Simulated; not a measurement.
Consider the substitution at a C–S bond: `[CH3][AlH][CH2]S` + H–F → `[CH3][AlH][CH2]F` + H₂S.

Computed with an electronic-structure code on PBE0-D4/def2-TZVP structures; ΔE is electronic, products minus reactants. CCSD(T)/CBS adds triple-zeta CCSD(T) − MP2 to the extrapolated MP2 energy (def2 sets, frozen cores). This one scheme is used for every species. Each species was taken in one conformer, which may not be the lowest. Close contacts that the SMILES don't draw, and that count in the energies: S···Al 2.50 Å in `[CH3][AlH][CH2]S`.

| species | CCSD(T)/CBS(def2) energy (Eh) |
| --- | --- |
| `[CH3][AlH][CH2]S` | -720.11252 |
| H–F | -100.39570 |
| `[CH3][AlH][CH2]F` | -421.50169 |
| H₂S | -398.97279 |

(1) Work out ΔE.

Largest T1 diagnostic among the species: 0.011.

## Answers

(1) ΔE = (-421.50169) + (-398.97279) − (-720.11252) − (-100.39570) = 0.03374 Eh = +0.92 eV.

Leaving LDA and LC-ωPBE aside and taking each functional with its dispersion term where it has one, the values, not all of them listed here, spread over 0.27 eV, from CAM-B3LYP-D4 to PBE-QIDH. LDA lies +0.12 eV from PBE without D4. In def2-TZVPP, CCSD(T) changes the Hartree–Fock value by +0.37 eV (the triples alone add +0.07 eV) and MP2 changes it by +0.52 eV. The D4 term adds +0.11 eV with B3LYP and +0.06 eV with PBE0; it sums over pairs of atoms, weighted by their polarisabilities, and B3LYP, whose exchange is more repulsive, gets the larger term.

B3LYP here is the variant with VWN-RPA as its local correlation; programs differ in this.

Wall times of runs on species here (2 to 11 atoms): PBE0-D4/def2-TZVPP single point (4 runs), 0.15 to 5 s each; B3LYP-D4/def2-TZVPP single point (4 runs), 0.25 to 8 s each; PBE0-D4/def2-TZVP relaxation (4 runs), 0.6 to 69 s each; PBE0-D4/def2-TZVP vibrational analysis (4 runs), 1.2 s to 3.6 min each. They ran on 2 threads of Arm Neoverse V1 or Arm Neoverse V2 (where recorded). Some hosts were shared with other jobs. The program was a development build.
